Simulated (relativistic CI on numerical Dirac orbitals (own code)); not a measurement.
Line list: Electric-dipole lines, Md XXXI

Calculated at this level of theory: Dirac-Coulomb-Breit CI, orbitals from a KLI potential per configuration, a model potential for QED, unscaled Slater integrals (own radial code, finite nucleus).

CI space (outside the closed core [Kr] 4d10 4f14): 5s2.5p6.5d3, 5s2.5p6.5d2.5f, 5s2.5p5.5d4, 5s2.5p6.5d2.6s, 5s2.5p6.5d2.5g, 5s.5p6.5d4, 5s2.5p5.5d3.5f, 5s2.5p6.5d2.6p, 5s2.5p6.5d.5f.6s, 5s2.5p5.5d3.5g, 5s.5p6.5d3.5f, 5s2.5p6.5d.6s.6p, 5s2.5p6.5d2.6d, 5s2.5p6.5d.5f.5g, 5s2.5p5.5d3.6s, 5s.5p6.5d3.5g, 5s2.5p6.5d2.6f, 5s2.5p6.5d2.7s, 5s2.5p6.5d.5g.6p, 5s2.5p6.5d2.7p, 5s2.5p6.5d2.6g, 5s2.5p6.5d2.7d, 5s.5p6.5d2.5f.6s, 5s2.5p6.5d.5f2, 5s2.5p6.5f3, 5s2.5p6.5f2.6s, 5s2.5p6.5f2.5g, 5s2.5p5.5d.5f3, 5s2.5p6.5d.6s2, 5s2.5p6.5f.6s2, 5s2.5p6.5g.6s2, 5s2.5p5.5d.5f.6s2, 5s2.5p6.5d.6p2, 5s2.5p6.5f.6p2, 5s2.5p6.6s.6p2, 5s2.5p6.5g.6p2, 5s2.5p5.5d.5f.6p2. Double excitations out of closed p, d and f shells are left out; levels of such configurations are missing from the list, as are those of other unlisted configurations, and high levels can miss mixing partners. These lack a partner that the ground configuration has and come out too high: 5s2.5p6.5d2.6p, 5s2.5p5.5d3.5g, 5s.5p6.5d3.5f, 5s2.5p6.5d2.6d, 5s2.5p5.5d3.6s.

```tsv
λ vac (Å)	Lower	Upper	A (s⁻¹)	log gf	S velocity/length
45.351	5s2.5p6.5d3 2H_9/2 [5]	5s2.5p5.5d4 2F°_7/2 [255]	3.69e+12	0.96	0.90
45.968	5s2.5p6.5d3 2H_11/2 [13]	5s2.5p5.5d4 2H°_11/2 [295]	4.33e+12	1.22	0.81
46.105	5s2.5p6.5d3 4F_3/2 [1]	5s2.5p5.5d4 4D°_1/2 [237]	6.56e+12	0.62	0.85
46.376	5s2.5p6.5d3 2G_9/2 [17]	5s2.5p5.5d4 2H°_11/2 [367]	3.01e+12	1.07	0.82
46.387	5s2.5p6.5d3 2G_9/2 [17]	5s2.5p5.5d4 4F°_9/2 [365]	3.88e+12	1.10	0.85
47.333	5s2.5p6.5d3 2G_7/2 [4]	5s2.5p5.5d4 2G°_7/2 [250]	2.04e+12	0.74	0.86
47.355	5s2.5p6.5d3 2H_9/2 [5]	5s2.5p5.5d4 2H°_9/2 [249]	3.32e+12	1.05	0.84
60.697	5s2.5p6.5d3 2G_7/2 [4]	5s2.5p6.5d2.5f 2H°_9/2 [189]	2.80e+12	1.19	0.89
60.704	5s2.5p6.5d3 4F_3/2 [1]	5s2.5p6.5d2.5f 2F°_5/2 [132]	3.97e+12	1.12	0.87
60.873	5s2.5p6.5d3 4F_5/2 [2]	5s2.5p6.5d2.5f 4D°_7/2 [179]	1.23e+12	0.74	0.87
60.889	5s2.5p6.5d3 2H_9/2 [5]	5s2.5p6.5d2.5f 2I°_11/2 [185]	4.10e+12	1.44	0.90
61.688	5s2.5p6.5d3 4F_3/2 [1]	5s2.5p6.5d2.5f 2D°_3/2 [121]	2.96e+12	0.83	0.89
62.047	5s2.5p6.5d3 2D_5/2 [7]	5s2.5p6.5d2.5f 2F°_7/2 [193]	1.60e+12	0.87	0.93
62.559	5s2.5p6.5d3 4F_7/2 [8]	5s2.5p6.5d2.5f 4G°_9/2 [204]	1.70e+12	1.00	0.88
62.560	5s2.5p6.5d3 2H_11/2 [13]	5s2.5p6.5d2.5f 2I°_13/2 [218]	3.09e+12	1.40	0.93
62.752	5s2.5p6.5d3 4F_9/2 [9]	5s2.5p6.5d2.5f 4G°_11/2 [208]	1.96e+12	1.14	0.91
62.834	5s2.5p6.5d3 2F_7/2 [15]	5s2.5p6.5d2.5f 2G°_9/2 [220]	1.72e+12	1.01	0.92
62.999	5s2.5p6.5d3 4F_9/2 [9]	5s2.5p6.5d2.5f 4G°_9/2 [204]	1.33e+12	0.90	0.85
65.105	5s2.5p6.5d3 2H_9/2 [5]	5s2.5p6.5d2.5f 2G°_9/2 [152]	1.16e+12	0.87	0.85
67.382	5s2.5p6.5d3 2G_9/2 [17]	5s2.5p6.5d2.5f 2H°_11/2 [224]	1.79e+12	1.16	0.96
```

Terms are leading LS components. Brackets give the number of a level in order of energy, since labels repeat. The list gives strong lines, with weight on those to low levels, among the lowest 400 of 9538 levels, so that lines to higher ones, which can be the strongest, are missing. Levels whose partners in the same complex of configurations lie outside the list can be far off, and so can their lines. Rates are taken at the computed energies, electric ones in the length gauge. A velocity-to-length ratio far from 1 marks an uncertain rate.

At this charge energies of transitions that change n are usually good to better than 1 %, and those within a shell (Δn = 0) to a few per cent. Terms inside the open d or f shell come out 10 to 20 % too wide with unscaled integrals.

LS names give the leading component of a level, which can be under half, so a name can repeat, a term be missing and a line seem to break the LS rules.

Cost: the run behind this took 10 s (wall time) on one thread of Intel Xeon 6975P-C (Granite Rapids). The host was shared, so the time is rough.
